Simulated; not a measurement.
The gradient vanishes at this geometry of AlCl2(OH).

```xyz
5

Al     0.0530     0.3838     0.0599
Cl     2.1486     0.4001     0.0978
Cl    -1.0153     2.1554     0.3230
O     -0.8250    -1.0490    -0.1802
H     -0.3614    -1.8903    -0.3005
```
Charge 0, spin multiplicity 1.

Task: A frequency calculation with PBE/def2-TZVP, restricted as run follows. What does it show?

Result: Minimum. Harmonic wavenumbers (cm⁻¹): 145, 186, 221, 353, 420, 579, 674, 870, 3790.
